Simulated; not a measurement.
Reactions of C2H6MgOS (`C[O][Mg][S]C`).

Isolated molecules relaxed with PBE0-D4/def2-TZVP; ΔE leaves out vibrations. CCSD(T)/CBS adds triple-zeta CCSD(T) − MP2 to the extrapolated MP2 energy (def2 sets, frozen cores). This one scheme is used for every species. def2 core potentials past Kr. For Br, I, Mg outer-core shells are correlated without core-valence functions, which leaves a few kJ/mol of doubt a bond. Scalar relativity is left out up to krypton. One conformer a species, not always the lowest.

```tsv
reaction	HF/CBS(def2) (kcal/mol)	MP2/CBS(def2) (kcal/mol)	CCSD(T)/CBS(def2) (kcal/mol)
`C[O][Mg][S]C` + H₂O → `C[O][Mg][OH]` + CH₃SH	-1.5	-0.7	-0.3
`C[O][Mg][S]C` + `OC(F)[SiH3]` → `C[O][Mg][F]` + `CSC(O)[SiH3]`	-14.3	-24.7	-21.2
`C[O][Mg][S]C` → `C[S][MgH]` + `C=O`	48.1	58.5	54.8
`C[O][Mg][S]C` + `N[SiH2]I` → `C[O][Mg][NH2]` + `CS[SiH2]I`	18.3	11.2	12.2
`C[O][Mg][S]C` + `F[SiH]1BC1` → `C[C@H]1B[Si@@H]1F` + `C[O][Mg][SH]`	-2.1	-4.7	-5.1
`C[O][Mg][S]C` + NH₃ → `C[S][Mg][NH2]` + CH₃OH	16.1	15.5	15.1
`C[O][Mg][S]C` + `CN[Si](N)(F)F` → `CN[Si](F)(F)NC` + `C[S][Mg][OH]`	-1.6	-5.0	-4.2
`C[O][Mg][S]C` + HBr → `C[O][Mg][Br]` + CH₃SH	-28.0	-23.0	-22.8
`C[O][Mg][S]C` + NH₃ → `C[O][Mg][NH2]` + CH₃SH	14.9	14.4	14.4
`C[O][Mg][S]C` + H₂ → `C[O][MgH]` + CH₃SH	17.9	25.2	22.7
```

Largest T1 diagnostic: 0.015, for `C=O`.

Wall times of runs on species here (2 to 15 atoms): PBE0-D4/def2-TZVP relaxation (25 runs), 0.15 to 75 s each on 2 to 4 threads, plus one NVIDIA H100 GPU for one of the runs; PBE0-D4/def2-TZVP vibrational analysis (21 runs), 0.15 s to 2.2 min each on 2 to 4 threads. They ran on various AMD EPYC, Arm Neoverse and Intel Xeon processors (where recorded). Some hosts and some GPUs were shared, so the times are rough. The program was a development build.
